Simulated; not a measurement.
Calculated with an electronic-structure code (gas phase, PBE0-D4/def2-TZVP geometries, no zero-point term in ΔE). CCSD(T)/CBS is the MP2 limit (def2-TZVPP, def2-QZVPP) plus CCSD(T) − MP2 in def2-TZVPP, frozen cores. This one scheme is used for every species. Functionals use def2-TZVPP. def2 core potentials past Kr. For Te outer-core shells are correlated without core-valence functions, which leaves a few kJ/mol of doubt a bond. One conformer a species, not always the lowest.

`NC(F)[TeH]` + `NBF` → `NB(F)[TeH]` + `NCF`  (formal exchange of groups at a Te–C bond)

CCSD(T)/CBS gives -93.7 kJ/mol.

Problem. Another level gave -92.5 kJ/mol. Which?
A. B2PLYP/def2-TZVPP
B. HF/def2-TZVPP
C. PBE-D4/def2-TZVPP
D. r2SCAN0-D4/def2-TZVPP

Solution. A. B2PLYP -92.5, r2SCAN0-D4 -97.4, PBE-D4 -87.5, HF/def2-TZVPP -104.1 kJ/mol.

Largest T1 diagnostic among the species: 0.012.

From BLYP to BHLYP (50 % exact exchange), in def2-TZVPP and without D4, ΔE moves by −13.5 kJ/mol. Leaving LDA and LC-ωPBE aside and taking each functional with its dispersion term where it has one, the values, not all of them listed here, spread over 19.1 kJ/mol, from PBE-QIDH to BLYP-D4. In def2-TZVPP, CCSD(T) changes the Hartree–Fock value by +8.7 kJ/mol (the triples alone add +2.4 kJ/mol) and MP2 changes it by +6.7 kJ/mol.

CCSD(T)/CBS has its own doubt, a few kJ/mol and more with outer-core shells, so smaller differences from it don't rank the levels.

Wall times of runs on species here (6 to 8 atoms): BLYP-D4/def2-TZVPP single point (4 runs), 0.4 to 1.9 s each; LC-wPBE/def2-TZVPP single point (3 runs), 1.1 to 2.5 s each; PBE0-D4/def2-TZVP relaxation (4 runs), 3 to 29 s each; CCSD(T)/def2-QZVPP single point, 2.8 min. They ran on 2 threads of AMD EPYC 9R45 or Arm Neoverse V2 (where recorded). Some hosts were shared, so the times are rough. The program was a development build.
